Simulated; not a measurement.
Reactions of CH4AlClO, SMILES `C[O][AlH][Cl]`.

Calculated with an electronic-structure code (gas phase, PBE0-D4/def2-TZVP geometries, no zero-point term in ΔE). CCSD(T)/CBS adds triple-zeta CCSD(T) − MP2 to the extrapolated MP2 energy (def2 sets, frozen cores). This one scheme is used for every species. No spin–orbit coupling; open shells (•) take unrestricted orbitals. For Br, Ge, Se outer-core shells are correlated without core-valence functions, which leaves a few kJ/mol of doubt a bond. Scalar relativity is left out up to krypton. One conformer a species, not always the lowest. Close contacts that the SMILES don't draw, and that count in the energies: H···Al 1.99 Å in `B[NH][AlH][Cl]`; O···B 1.68 Å in `BCO`.

| reaction | CCSD/CBS(def2) (kcal/mol) | CCSD(T)/CBS(def2) (kcal/mol) |
| --- | --- | --- |
| `C[O][AlH][Cl]` + `BN` → `B[NH][AlH][Cl]` + CH₃OH | 16.1 | 15.4 |
| `C[O][AlH][Cl]` + `[CH3][AlH][CH3]` → `[CH3][Al]([CH3])[AlH][Cl]` + CH₃OH | 32.5 | 32.2 |
| `C[O][AlH][Cl]` + H₂Se → `C[O][AlH][SeH]` + HCl | 11.2 | 10.8 |
| `C[O][AlH][Cl]` + `COB(N)Br` → `C[O][Al]([Cl])[O]C` + `NBBr` | -3.2 | -2.9 |
| `C[O][AlH][Cl]` + `BCO` → `BC[O][AlH][Cl]` + CH₃OH | -0.8 | 0.4 |
| `C[O][AlH][Cl]` + `BN` → `B[NH][AlH][O]C` + HCl | 24.4 | 23.5 |
| `C[O][AlH][Cl]` + `[OH][Ge][OH]` → `C[O][Ge][OH]` + `[OH][AlH][Cl]` | -2.5 | -2.9 |
| `C[O][AlH][Cl]` + `[SiH3]`• → `C[O][Al][Cl]`• + SiH₄ | -6.9 | -7.2 |
| `C[O][AlH][Cl]` + `[AlH2][SiH2]P` → `P[SiH2][AlH][Cl]` + `C[O][AlH2]` | -0.4 | -0.7 |
| `C[O][AlH][Cl]` + `C1=CN1` → `CN1C=C1` + `[OH][AlH][Cl]` | -9.5 | -9.9 |

Largest T1 diagnostic: 0.015, for `C[O][Ge][OH]`.

Wall-clock times of runs on species here (2 to 12 atoms): PBE0-D4/def2-TZVP relaxation (26 runs), 0.65 s to 2.4 min each on 2 to 4 threads, plus one NVIDIA H100 GPU for 2 of the runs; PBE0-D4/def2-TZVP vibrational analysis (19 runs), 1.5 s to 2.7 min each on 2 to 4 threads. They ran on various AMD EPYC, Arm Neoverse and Intel Xeon processors (where recorded). Some hosts and some GPUs were shared, and the program was a development build.
